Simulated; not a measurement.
All-electron atom: At28+ in [Kr] 4d10 4f11. Method: Dirac Kohn-Sham, LB94 model potential, spin-unpolarised, spherical densities, finite nucleus; open shells fill j = l - 1/2 first; Fermi nuclear charge, rms radius 5.5391 fm; computed with a radial shooting solver on a logarithmic mesh with Libxc functionals.

Normalised radial functions P(r) = r R(r) (large component), r in bohr:

r	4d3/2	4d5/2
0.001133	0.0001	0.0000
0.001475	0.0002	0.0001
0.001905	0.0004	0.0001
0.002481	0.0008	0.0003
0.003205	0.0014	0.0007
0.004173	0.0027	0.0014
0.00539	0.0049	0.0028
0.007019	0.0093	0.0059
0.009067	0.0172	0.0118
0.01181	0.0323	0.0238
0.01525	0.0590	0.0459
0.01986	0.1076	0.0878
0.02565	0.1873	0.1588
0.0334	0.3180	0.2792
0.04315	0.5023	0.4543
0.05618	0.7430	0.6911
0.07258	0.9746	0.9312
0.0945	1.0933	1.0780
0.1221	0.9324	0.9625
0.159	0.3585	0.4394
0.2053	-0.5222	-0.4154
0.2674	-1.4078	-1.3214
0.3454	-1.8089	-1.7800
0.4497	-1.5724	-1.6014
0.5809	-0.9607	-1.0092
0.7564	-0.3800	-0.4129
0.9771	-0.0931	-0.1049
1.272	-0.0112	-0.0132
1.644	-0.0006	-0.0008
2.14	0.0000	0.0000

4d3/2: eigenvalue -1314.9 eV, 1 radial node at r = 0.178 bohr, <r> = 0.385 bohr, 90 % of the charge inside 0.569 bohr. 4d5/2: eigenvalue -1285.1 eV, 1 radial node at r = 0.183 bohr, <r> = 0.395 bohr, 90 % of the charge inside 0.582 bohr.

Run time: the calculation behind this needed 0.22 s on one thread (processor not recorded).
